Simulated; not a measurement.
A set of 12 reactions (redistribution), with CCSD(T)/CBS values in kJ/mol:

```json
{"reaction": "`CCOB(F)Cl` + `FC(F)(F)C1=CC(C(F)(F)F)=[O+][Al-]([Cl])([Cl])[O]1` → `F[B-]1(Cl)OC(C(F)(F)F)=CC(C(F)(F)F)=[O+]1` + `CC[O][Al]([Cl])[Cl]`", "ΔE": "130.4"}
{"reaction": "`O[SiH2][SiH2]Cl` + `C[N](C)[In]([OH])[O][SiH3]` → `O[SiH2][SiH2]O[SiH3]` + `C[N](C)[In]([OH])[Cl]`", "ΔE": "-75.2"}
{"reaction": "`B[SiH](O)C=O` + `[AlH2][N]([SiH3])[SiH3]` → `B[SiH](O)[SiH3]` + `O=C[N]([AlH2])[SiH3]`", "ΔE": "13.7"}
{"reaction": "`[OH][GeH]([F])[SiH2]Cl` + `CB(N)[SiH3]` → `[OH][GeH]([F])[SiH3]` + `CB(N)[SiH2]Cl`", "ΔE": "-9.8"}
{"reaction": "`CO[Si]C` + `[OH][SnH2][Cl]` → `C[SiH]` + `C[O][SnH]([OH])[Cl]`", "ΔE": "113.7"}
{"reaction": "`[OH][Al]([Cl])[Cl]` + `[SH][SnH2][Cl]` → `[Cl][Al]([Cl])[Cl]` + `[OH][SnH2][SH]`", "ΔE": "48.6"}
{"reaction": "`C=C[Si](F)(F)F` + `BB[SiH2]C` → `C[SiH2][Si](F)(F)F` + `BBC=C`", "ΔE": "-6.2"}
{"reaction": "`CCB(C)O` + `C=[C](Br)[AlH][CH3]` → `CCB(O)Br` + `C=[C](C)[AlH][CH3]`", "ΔE": "-77.5"}
{"reaction": "`[SiH3][O][In]([SH])[Br]` + `[CH3][Zn][N](C)C` → `[CH3][In]([SH])[Br]` + `C[N](C)[Zn][O][SiH3]`", "ΔE": "-24.0"}
{"reaction": "`[SiH3]B1CN1` + `OB[SiH3]` → `OB1CN1` + `[SiH3]B[SiH3]`", "ΔE": "54.4"}
{"reaction": "`CO[SiH](N)[SiH3]` + `N[SiH](F)BCl` → `CO[Si@@H](N)[Si@H](N)F` + `[SiH3]BCl`", "ΔE": "2.9"}
{"reaction": "`F[SiH2][InH2]` + `CB(Cl)OC(C)=O` → `C[B](Cl)[InH2]` + `CC(=O)O[SiH2]F`", "ΔE": "28.0"}
```

Computed with an electronic-structure code on PBE0-D4/def2-TZVP structures; ΔE is electronic, products minus reactants. CCSD(T)/CBS is the MP2 limit (def2-TZVPP, def2-QZVPP) plus CCSD(T) − MP2 in def2-TZVPP, frozen cores. This one scheme is used for every species. DFT in def2-TZVPP. B3LYP here is the variant with VWN-RPA as its local correlation; programs differ in this. Elements past krypton have def2 core potentials. For Br, Ge, In, Sn outer-core shells are correlated without core-valence functions, which leaves a few kJ/mol of doubt a bond. Scalar relativity is left out up to krypton. One conformer a species, not always the lowest.

Give the mean, mean absolute and largest difference (level minus CCSD(T)/CBS, kJ/mol) for: PBE-D4, PBE0-D4, B3LYP-D4, ωB97M-V, B2PLYP, r2SCAN, PBE0, HF/def2-TZVPP, CCSD/def2-TZVPP, CCSD(T)/def2-TZVPP, HF/def2-QZVPP, SCS-MP2/def2-QZVPP, HF/CBS(def2), MP2/CBS(def2). (An estimate is asked.)

The calculation gave: 
| level | mean | mean absolute | largest |
| --- | --- | --- | --- |
| PBE-D4 | -0.4 | 6.6 | -26.5 |
| PBE0-D4 | -0.9 | 5.2 | -22.5 |
| B3LYP-D4 | 1.0 | 5.3 | 12.3 |
| ωB97M-V | 1.3 | 2.8 | 11.9 |
| B2PLYP | 0.4 | 3.3 | 8.5 |
| r2SCAN | 0.4 | 4.6 | -16.3 |
| PBE0 | -1.0 | 5.4 | -23.8 |
| HF/def2-TZVPP | -0.8 | 9.4 | -22.0 |
| CCSD/def2-TZVPP | -0.4 | 2.2 | -5.8 |
| CCSD(T)/def2-TZVPP | -0.3 | 1.7 | 4.0 |
| HF/def2-QZVPP | -0.7 | 9.9 | 22.3 |
| SCS-MP2/def2-QZVPP | 0.0 | 2.3 | 6.9 |
| HF/CBS(def2) | -0.7 | 9.9 | 22.6 |
| MP2/CBS(def2) | -0.2 | 2.0 | -5.2 |

The largest T1 diagnostic in the set is 0.016, for `B[SiH](O)C=O` (customary mark 0.02).

CCSD(T)/CBS is a level of theory with its own doubt, and the functionals carry their triple-zeta basis error, so these figures describe this set and don't rank the functionals.

Wall times of runs on species here (4 to 17 atoms): PBE-D4/def2-TZVPP single point (48 runs), 0.5 to 6.5 s each on 2 to 11 threads, plus one NVIDIA H100 GPU for 8 of the runs; B3LYP-D4/def2-TZVPP single point (48 runs), 0.8 to 15 s each on 2 to 11 threads, plus one NVIDIA H100 GPU for 8 of the runs; wB97M-V/def2-TZVPP single point (48 runs), 1.8 to 34 s each on 2 to 11 threads, plus one NVIDIA H100 GPU for 8 of the runs; MP2/def2-QZVPP single point (42 runs), 3.2 to 45 s each on 2 to 11 threads, plus one NVIDIA H100 GPU for 9 of the runs; CCSD(T)/def2-QZVPP single point (4 runs), 5.5 s to 3.9 min each on 2 to 4 threads, plus one NVIDIA H100 GPU for 2 of the runs; PBE0-D4/def2-TZVP vibrational analysis (33 runs), 11 s to 5 min each on 2 to 4 threads, plus one NVIDIA H100 GPU for 4 of the runs. They ran on various AMD EPYC, Arm Neoverse and Intel Xeon processors (where recorded). Some hosts and some GPUs were shared, and the program was a development build.
